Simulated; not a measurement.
Values are calculated unless marked as measured or tabulated.
The meitnerium ion Mt3+, configuration [Rn] 5f14 6d(3/2: 3, 5/2: 1) 7s2 (not the ground configuration). Code: a radial shooting solver on a logarithmic mesh with Libxc functionals. Model: Dirac Kohn-Sham, relativistic LDA (MacDonald-Vosko exchange, VWN5 correlation), spin-unpolarised, spherical densities, finite nucleus; Fermi nuclear charge, rms radius 6.02 fm (estimated from 0.836 A^(1/3) + 0.57 fm).

Normalised radial functions P(r) = r R(r) (large component), r in bohr:

r,6p1/2
0.002491,0.0733
0.00393,0.1061
0.00625,0.1530
0.009861,0.2083
0.01568,0.2465
0.02474,0.1979
0.03935,-0.0202
0.06209,-0.3006
0.09875,-0.1877
0.1558,0.3784
0.2478,0.1441
0.3909,-0.6495
0.6168,0.2288
0.981,1.1682
1.548,0.6142
2.462,0.0874
3.884,0.0026
6.177,0.0000

6p1/2: eigenvalue -111.21 eV, 4 radial nodes at r = 0.0381, 0.116, 0.266, 0.575 bohr, <r> = 1.08 bohr, 90 % of the charge inside 1.53 bohr.

Timing: the calculation behind this took 0.15 s of wall time on one thread (processor not recorded).
